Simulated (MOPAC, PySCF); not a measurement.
The same groups moved round the core (quinoline silyl+boryl). Gas-phase values, no solvent. One relaxed conformer stands for each flexible species; it need not be the lowest. Strings in code marks are SMILES.

Quantity: electronic energy of isomers of C9H10BNSi relative to `Bc1cc([SiH3])c2ncccc2c1`, in eV. Semi-empirical values (MOPAC) are differences of heats of formation.

Level 1: PBE-D3(BJ)/def2-TZVP // PBE-D3(BJ)/def2-SVP (PySCF)
Level 2: PBE/6-31G* // PBE-D3(BJ)/def2-SVP (PySCF)
Level 3: HF/STO-3G // PBE-D3(BJ)/def2-SVP (PySCF)
Level 4: AM1 // PBE-D3(BJ)/def2-SVP (MOPAC)

| species | level 2 | level 3 | level 4 |
|---|---|---|---|
| `Bc1cc2cccnc2cc1[SiH3]` | 0.157 | 0.179 | 0.067 |
| `Bc1c([SiH3])ccc2ncccc12` | 0.225 | 0.311 | 0.180 |
| `Bc1cc2ncccc2cc1[SiH3]` | 0.169 | 0.177 | 0.070 |
| `Bc1cc([SiH3])nc2ccccc12` | 0.284 | 0.201 | -0.046 |
| `Bc1cc([SiH3])cc2ncccc12` | 0.140 | 0.138 | 0.065 |
| `Bc1c([SiH3])ccc2cccnc12` | 0.276 | 0.293 | 0.141 |
| `Bc1ccc([SiH3])c2ncccc12` | 0.015 | 0.034 | 0.089 |
| `Bc1cc([SiH3])c2cccnc2c1` | 0.154 | 0.144 | 0.086 |

Question: What does level 1 give for each, and how far do the other levels lie from it on average?

Answer: 
- `Bc1cc2cccnc2cc1[SiH3]`: 0.122
- `Bc1c([SiH3])ccc2ncccc12`: 0.179
- `Bc1cc2ncccc2cc1[SiH3]`: 0.136
- `Bc1cc([SiH3])nc2ccccc12`: 0.273
- `Bc1cc([SiH3])cc2ncccc12`: 0.117
- `Bc1c([SiH3])ccc2cccnc12`: 0.243
- `Bc1ccc([SiH3])c2ncccc12`: 0.011
- `Bc1cc([SiH3])c2cccnc2c1`: 0.116
Mean absolute difference from level 1, which has limits of its own, over these rows (drawn at random from the members that have all these levels): level 2 0.028 eV, level 3 0.053 eV, level 4 0.088 eV.
